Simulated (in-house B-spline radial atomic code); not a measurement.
Rn. Computed with a B-spline radial atomic code. Model: non-relativistic spherical atom: semilocal Troullier-Martins pseudo-atom, one channel per l, against all electrons, high spin, G0W0 and RPA with empty states to l = 8, local potential for every l without a channel, a model core (radius 0 = none) keeps its share of the functional.

The core holds an angular momentum without a channel of its own, so the local potential lets valence electrons into it.

Without relativity these are model numbers for so heavy an element.

What the tables leave out is listed at the end.

The pseudopotential gives back the lowest level of each angular momentum of its own functional in the configuration it was made in; a second state of the same l is only approximately right. Exact exchange, RPA and GW see the smooth pseudo-orbitals and miss the exchange with the core, for which the functional's share stands in. The column with an uncorrelated core keeps all orbitals and exact exchange, and so separates missing core correlation from pseudisation. Only the three outermost levels and the lowest empty one were computed. RPA here is direct RPA, with no exchange kernel, and its energies carry an (l + 1/2)⁻⁴ tail. A hybrid on a potential with a model core restores only its own semilocal share of the core's exchange.

Command:
```bash
python run_psgw.py task.json out
```
Settings (lengths in bohr, energies in hartree):
```
Z                      86
electrons              86
configuration          [Xe] 4f14 5d10 6s2 6p6
generated_in           [Xe] 4f14 5d10 6s2 6p6
functional             pbe,pbe
core_shells            13
radius_factor          1
core_correction        True
```

Run time, properties included: 41 s on 1 thread of Arm Neoverse N1 (shared host).

Given: made with PBE; model core radius 1.566 bohr; local radius 1.911 bohr; mean-field start PBE0.

Valence shells of the generating configuration: 6s, 6p.

Channel: s 1.875, p 2.118 (radii in bohr).

Computed: largest level miss in the spin-unpolarised generating configuration 0 eV; valence RPA correlation energy all-electron orbitals -0.29792 hartree; all-electron RPA polarisability, core included 27.521 bohr³; pseudo-atom RPA polarisability 31.835 bohr³.

```tsv
level	occupied	mean-field all-electron (eV)	mean-field pseudo minus all (eV)	G0W0 all-electron (eV)	G0W0 uncorrelated core minus all (eV)	G0W0 pseudo minus all (eV)	exchange self-energy all-electron (eV)	exchange self-energy pseudo (eV)
6p	1	-9.0281	0.041	-11.891	0.324	-0.178	-17.576	-14.232
```

Question: What is the valence RPA correlation energy pseudo?

Answer: -0.52092 hartree.

Among the listed levels the largest G0W0 shift of the pseudo-atom is -0.18 eV, for 6p on the PBE0 start, while leaving the core uncorrelated moves that level by +0.32 eV. The rest, -0.50 eV, comes from pseudisation and the lost core exchange. Not in the tables (levels of low weight, unsolved or above zero; the highest and the empty levels are kept at any weight): the PBE start was refused, since an empty level lay at or below an occupied one; on PBE0 the G0W0 levels 6s (pseudo minus all -4.38 eV, weights 0.61 and 0.23); no Hartree-Fock pseudo-atom is run with a model core.
